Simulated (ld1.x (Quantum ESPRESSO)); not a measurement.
**What the settings do to the RRKJ potential of polonium (Po)**

Base potential:

Po, norm-conserving RRKJ (Kleinman–Bylander form), made with ld1.x (Quantum ESPRESSO) 7.5 (PBEsol, scalar-relativistic). Core [Xe] 4f14 5d10, reference 6s2 6p3.5 (charge +0.5). Waves: 6p (bound): rc 1.90 bohr; 6s (bound): rc 1.80 bohr. Local part: the s channel. Core correction: a·sin(br)/r model core inside 0.90 bohr.

Cutoffs, loose and tight: the cutoffs (Ry, on a coarse ladder) from which the occupation-weighted sum of valence levels, in a spherical-Bessel basis at the reference potential, stays within 10 and 1 mRy of its value at 400 Ry. They do not see the model core or the augmentation charge, which bear on the density cutoff. Test errors are all-electron minus pseudo excitation energies from the reference, over the configurations 6s2 6p4; 6s2 6p3; 6s2 6p2; 6s1 6p5; 6s2 6p4.3; 6s2 6p1; 6s0 6p6. A dash means not determined; rows that change the core or the reference have their own tests.

A true bound ghost makes a file unfit for plane-wave use even where its test errors are small: the radial tests pick states by their node count and pass the ghost by.

| change | outcome | cutoff, loose | cutoff, tight | bound ghosts | largest test error (meV) |
| --- | --- | --- | --- | --- | --- |
| base | generated | 30 Ry | 50 Ry | d | -145 |
| core correction a·sin(br)/r model core inside 0.78 bohr | generated | 30 Ry | 50 Ry | d | -145 |
| core correction a·sin(br)/r model core inside 1.04 bohr | generated | 30 Ry | 50 Ry | d | -145 |
| core correction a·sin(br)/r model core inside 1.24 bohr | generated | 30 Ry | 50 Ry | d | -145 |
| core correction a·sin(br)/r model core inside 1.40 bohr | generated | 30 Ry | 50 Ry | d | -145 |
| core correction a·sin(br)/r model core inside 1.62 bohr | generated | 30 Ry | 50 Ry | d | -147 |
| core correction a·sin(br)/r model core inside 1.94 bohr | generated | 30 Ry | 50 Ry | d | -163 |
| core correction a·sin(br)/r model core inside 2.08 bohr | generated | 30 Ry | 50 Ry | d | -174 |

Problem. What comes out with this change to the base: core correction none?

Solution. outcome: generated; cutoff, loose: 30 Ry; cutoff, tight: 50 Ry; bound ghosts: d; largest test error (meV): -63.

Run times: 9 timed runs behind this needed 1.2 to 2.9 s of wall time each (median 1.2 s), on one thread (processor not recorded).
